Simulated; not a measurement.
`[Cl][Al]([Cl])[I]` + `CCO` → `CC[O][Al]([Cl])[Cl]` + HI  (ligand exchange at the Al–I bond)

Isolated molecules relaxed with PBE0-D4/def2-TZVP; ΔE leaves out vibrations. CCSD(T)/CBS is the MP2 limit (def2-TZVPP, def2-QZVPP) plus CCSD(T) − MP2 in def2-TZVPP, frozen cores. Functionals use def2-TZVPP. HSE06 is defined as in plane-wave codes. def2 core potentials past Kr. For I outer-core shells are correlated without core-valence functions, which leaves a few kJ/mol of doubt a bond. One conformer a species, not always the lowest.

`[Cl][Al]([Cl])[I]`:

```xyz
4

Cl    0.282   -1.640   -1.310
Al    0.025   -0.076    0.028
Cl    0.387   -0.400    2.044
I    -0.694    2.116   -0.761
```

`CCO`:

Cartesian coordinates in Å:
```
C -0.301 -0.241 -0.828
C 0.486 -0.099 0.457
O 0.197 1.100 1.148
H -0.015 -1.154 -1.358
H -0.122 0.612 -1.485
H -1.375 -0.299 -0.627
H 1.557 -0.061 0.243
H 0.317 -0.972 1.104
H -0.743 1.113 1.346
```

`CC[O][Al]([Cl])[Cl]`:

Cartesian coordinates in Å:
```
C 1.072 -1.027 0.706
C 0.682 -0.229 -0.516
O -0.045 0.922 -0.154
Al -1.640 1.393 -0.240
Cl -3.071 0.150 -1.098
Cl -2.191 3.241 0.515
H 1.680 -1.889 0.420
H 0.186 -1.395 1.229
H 1.649 -0.410 1.397
H 1.579 0.098 -1.053
H 0.100 -0.855 -1.205
```

HI:

```xyz
2

I     0.632   -0.472    0.159
H    -0.632    0.472   -0.159
```

| level | ΔE (kJ/mol) | difference from CCSD(T)/CBS |
| --- | --- | --- |
| PBE-D4 | 16.7 | 2.4 |
| BLYP-D4 | 0.5 | -13.8 |
| r2SCAN0-D4 | 13.7 | -0.6 |
| HSE06-D4 | 20.1 | 5.8 |
| BHLYP-D4 | 7.6 | -6.7 |
| ωB97M-V | 9.2 | -5.1 |
| PBE-QIDH | 18.4 | 4.1 |
| r2SCAN0 | 14.7 | 0.4 |
| BHLYP | 5.7 | -8.6 |
| CAM-B3LYP | -0.5 | -14.8 |
| MP2/def2-SVP | 5.9 | -8.4 |
| MP2/def2-TZVPP | 13.1 | -1.2 |
| CCSD(T)/def2-TZVPP | 6.2 | -8.1 |
| MP2/def2-QZVPP | 17.3 | 3.0 |
| SCS-MP2/def2-QZVPP | 11.7 | -2.6 |
| CCSD/CBS(def2) | 13.2 | -1.1 |
| CCSD(T)/CBS | 14.3 | 0 |

Largest T1 diagnostic among the species: 0.010.

Leaving LDA and LC-ωPBE aside and taking each functional with its dispersion term where it has one, the values, not all of them listed here, spread over 21.3 kJ/mol, from CAM-B3LYP-D4 to HSE06-D4. LDA lies −7.3 kJ/mol from PBE without D4. At CCSD(T), def2-SVP lies −11.8 kJ/mol from the extrapolated value and def2-TZVPP −8.1 kJ/mol.

CCSD(T)/CBS has its own doubt, a few kJ/mol and more with outer-core shells, so smaller differences from it don't rank the levels.

Wall-clock times of runs on species here (2 to 11 atoms): BLYP-D4/def2-TZVPP single point (4 runs), 0.3 to 2.2 s each on 2 to 4 threads; CCSD(T)/def2-QZVPP single point, 2.6 s on 2 threads; CAM-B3LYP-D4/def2-TZVPP single point (4 runs), 0.45 to 4.4 s each on 2 to 4 threads; r2SCAN0-D4/def2-TZVPP single point (4 runs), 0.6 to 6.5 s each on 2 to 4 threads; MP2/def2-QZVPP single point (3 runs), 15 to 23 s each on 2 to 4 threads; PBE0-D4/def2-TZVP vibrational analysis (4 runs), 3.6 s to 3.1 min each on 2 to 4 threads. The processor was Intel Xeon at 2.8 GHz (where recorded). Some hosts were shared, and the program was a development build.
